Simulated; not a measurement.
One change: `CC(C)(C)N` becomes `CC(C)(C)C[SiH3]`.

PBE0-D4/def2-TZVP geometries, multiplicity 1. Each molecule was computed in one conformer, which needn't be the lowest.

```json
{"property": "size of the dipole moment (PBE/def2-TZVPP) / D", "`CC(C)(C)N`": "1.11"}
{"property": "size of the dipole moment (B3LYP/def2-TZVPP) / D", "`CC(C)(C)N`": "1.16"}
{"property": "LUMO energy (B3LYP/def2-TZVPP) / eV", "`CC(C)(C)N`": "0.52"}
{"property": "HOMO–LUMO gap (PBE/def2-TZVPP) / eV", "`CC(C)(C)N`": "5.41"}
{"property": "LUMO energy (ωB97M-V/def2-TZVPP) / eV", "`CC(C)(C)N`": "2.26"}
{"property": "size of the dipole moment (ωB97M-V/def2-TZVPP) / D", "`CC(C)(C)N`": "1.19"}
```

(1) Give the same properties after the change, and the shifts. (An estimate is asked.)

Answers

(1) Computed: 
```tsv
property	`CC(C)(C)C[SiH3]`	shift
size of the dipole moment (PBE/def2-TZVPP) / D	0.99	-0.12
size of the dipole moment (B3LYP/def2-TZVPP) / D	0.94	-0.22
LUMO energy (B3LYP/def2-TZVPP) / eV	0.40	-0.12
HOMO–LUMO gap (PBE/def2-TZVPP) / eV	6.98	1.57
LUMO energy (ωB97M-V/def2-TZVPP) / eV	2.14	-0.12
size of the dipole moment (ωB97M-V/def2-TZVPP) / D	0.94	-0.25
```

With PBE0 the HOMO falls by 1.53 eV and the LUMO falls by 0.19 eV, so the gap widens by about 1.34 eV. PBE moves the HOMO by -1.76 eV and ωB97M-V by -1.34 eV. Dipoles are sizes alone; their direction can turn.

B3LYP here is the variant with VWN-RPA as its local correlation; programs differ in this.

Positive LUMOs are unbound, so they and the gaps depend on the basis.

Wall times of runs on species here (16 to 20 atoms): PBE0-D4/def2-TZVPP single point (2 runs), 4.3 to 6.5 s each on 2 to 4 threads, plus one NVIDIA H100 GPU for one of the runs; PBE0-D4/def2-TZVP vibrational analysis, 5.1 min on 4 threads. The processor was AMD EPYC 7R13 (where recorded). Some hosts and some GPUs were shared, and the program was a development build.
